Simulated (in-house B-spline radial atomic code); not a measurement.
Ionisation energies with and without relativity, with size and susceptibility from the Dirac run. Dirac energy differences include first-order Breit, QED and recoil terms. NIST's values go from ground level to ground level; the uncertainty of those that are theory runs from under 0.1 % in few-electron ions to several per cent in heavy many-electron ones. Computed with a radial B-spline atomic code at the basis-set limit: non-relativistic Hartree-Fock and Dirac-Hartree-Fock, averages of the configuration (point nuclei without relativity, finite nuclei with it).

```json
{"ion": "Ne5+", "configuration": "[He] 2s2 2p1", "configuration after": "[He] 2s2", "ionisation non-relativistic (eV)": "157.82", "ionisation Dirac Breit and QED (eV)": "157.84", "tabulated value (eV)": "157.934", "tabulated kind": "measured", "radius at density 0.001 (bohr)": "1.86", "diamagnetic susceptibility (10⁻⁶ cm³/mol)": "-1.4843"}
{"ion": "Se5+", "configuration": "[Ar] 3d10 4s1", "configuration after": "[Ar] 3d10", "ionisation non-relativistic (eV)": "?", "ionisation Dirac Breit and QED (eV)": "?", "tabulated value (eV)": "?", "tabulated kind": "measured", "radius at density 0.001 (bohr)": "?", "diamagnetic susceptibility (10⁻⁶ cm³/mol)": "?"}
{"ion": "Rh5+", "configuration": "[Kr] 4d4", "configuration after": "[Kr] 4d3", "ionisation non-relativistic (eV)": "?", "ionisation Dirac Breit and QED (eV)": "?", "tabulated value (eV)": "?", "tabulated kind": "tabulated theory", "radius at density 0.001 (bohr)": "?", "diamagnetic susceptibility (10⁻⁶ cm³/mol)": "?"}
{"ion": "Ag5+", "configuration": "[Kr] 4d6", "configuration after": "[Kr] 4d5", "ionisation non-relativistic (eV)": "85.67", "ionisation Dirac Breit and QED (eV)": "84.79", "tabulated value (eV)": "82", "tabulated kind": "tabulated theory", "radius at density 0.001 (bohr)": "2.728", "diamagnetic susceptibility (10⁻⁶ cm³/mol)": "-16.08"}
{"ion": "In5+", "configuration": "[Kr] 4d8", "configuration after": "[Kr] 4d7", "ionisation non-relativistic (eV)": "92.60", "ionisation Dirac Breit and QED (eV)": "91.61", "tabulated value (eV)": "90", "tabulated kind": "tabulated theory", "radius at density 0.001 (bohr)": "2.653", "diamagnetic susceptibility (10⁻⁶ cm³/mol)": "-16.114"}
{"ion": "Ba5+", "configuration": "[Kr] 4d10 5s2 5p3", "configuration after": "[Kr] 4d10 5s2 5p2", "ionisation non-relativistic (eV)": "71.01", "ionisation Dirac Breit and QED (eV)": "71.65", "tabulated value (eV)": "71", "tabulated kind": "tabulated theory", "radius at density 0.001 (bohr)": "3.25", "diamagnetic susceptibility (10⁻⁶ cm³/mol)": "-23.067"}
{"ion": "At5+", "configuration": "[Xe] 4f14 5d10 6s2", "configuration after": "[Xe] 4f14 5d10 6s1", "ionisation non-relativistic (eV)": "?", "ionisation Dirac Breit and QED (eV)": "?", "tabulated value (eV)": "?", "tabulated kind": "tabulated theory", "radius at density 0.001 (bohr)": "?", "diamagnetic susceptibility (10⁻⁶ cm³/mol)": "?"}
{"ion": "Cf5+", "configuration": "[Rn] 5f7", "configuration after": "[Rn] 5f6", "ionisation non-relativistic (eV)": "83.30", "ionisation Dirac Breit and QED (eV)": "72.41", "tabulated value (eV)": "75", "tabulated kind": "tabulated theory", "radius at density 0.001 (bohr)": "3.104", "diamagnetic susceptibility (10⁻⁶ cm³/mol)": "-33.376"}
{"ion": "Es5+", "configuration": "[Rn] 5f8", "configuration after": "[Rn] 5f7", "ionisation non-relativistic (eV)": "85.49", "ionisation Dirac Breit and QED (eV)": "74.17", "tabulated value (eV)": "71", "tabulated kind": "tabulated theory", "radius at density 0.001 (bohr)": "3.073", "diamagnetic susceptibility (10⁻⁶ cm³/mol)": "-33.087"}
{"ion": "Sg5+", "configuration": "[Rn] 5f14 6d1", "configuration after": "[Rn] 5f14", "ionisation non-relativistic (eV)": "59.56", "ionisation Dirac Breit and QED (eV)": "57.06", "tabulated value (eV)": "59.3", "tabulated kind": "semi-empirical", "radius at density 0.001 (bohr)": "3.103", "diamagnetic susceptibility (10⁻⁶ cm³/mol)": "-32.463"}
```

Question: Fill in the row of Se5+.

Answer: ionisation non-relativistic (eV): 79.60; ionisation Dirac Breit and QED (eV): 80.72; tabulated value (eV): 81.83; radius at density 0.001 (bohr): 2.684; diamagnetic susceptibility (10⁻⁶ cm³/mol): -8.6103.

Question: Fill in the row of Rh5+.

Answer: ionisation non-relativistic (eV): 78.72; ionisation Dirac Breit and QED (eV): 77.93; tabulated value (eV): 80; radius at density 0.001 (bohr): 2.793; diamagnetic susceptibility (10⁻⁶ cm³/mol): -15.811.

Question: Fill in the row of At5+.

Answer: ionisation non-relativistic (eV): 64.56; ionisation Dirac Breit and QED (eV): 71.84; tabulated value (eV): 72; radius at density 0.001 (bohr): 3.151; diamagnetic susceptibility (10⁻⁶ cm³/mol): -27.289.

Timing: 40 timed runs behind this took 0.03 to 2.1 s of wall time each (median 0.3 s), on one thread (processor not recorded).
